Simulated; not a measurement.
The numbers below are computed, except where a source is named.
All-electron atom: the promethium ion Pm4+ in [Xe] 4f3. Code: a radial shooting solver on a logarithmic mesh with Libxc functionals. Model: scalar-relativistic Kohn-Sham, r2SCAN, spin-polarised, spherical densities, finite nucleus; open shells are filled with parallel spins first (spin-orbit coupling, left out, can overturn this in heavy ions); meta-GGA in the generalised Kohn-Sham scheme; Fermi nuclear charge, rms radius 4.962 fm.

Local quantities along the radius. ELF = 1/(1 + alpha^2) is the electron localisation function; alpha = (tau - tau_W)/tau_unif compares the Pauli kinetic energy density with that of the uniform gas (summed over spins). tau is taken from the large components.

r (bohr)     ELF    alpha
0.0008246  0.999  0.02393
0.0011     0.999  0.02406
0.001455   0.999  0.02479
0.001941   0.999  0.02636
0.002568   0.999  0.02903
0.003425   0.999  0.03358
0.004532   0.998  0.04093
0.006044   0.997  0.05395
0.007997   0.994  0.07711
0.01067    0.985   0.1246
0.01423    0.950   0.2301
0.01882    0.819   0.4694
0.02511    0.511   0.9780
0.03322    0.326    1.437
0.04431    0.444    1.118
0.05862    0.687   0.6749
0.07819    0.731   0.6072
0.1035     0.489    1.022
0.138      0.346    1.374
0.184      0.638   0.7538
0.2435     0.744   0.5869
0.3248     0.342    1.386
0.4297     0.319    1.459
0.5731     0.739   0.5951
0.7583     0.597   0.8214
1.011      0.287    1.576
1.338      0.578   0.8544
1.785      0.758   0.5648
2.381      0.495    1.010
3.15       0.061    3.908
4.201      0.001    36.14

On this mesh the ELF has minima near r = 0.033, 0.14, 0.37, 1.0 bohr, which separate the shells, and maxima near 0.068 (0.74), 0.24 (0.74), 0.57 (0.74), 1.8 (0.76).

The calculation behind this needed 0.19 s on one thread (processor not recorded).
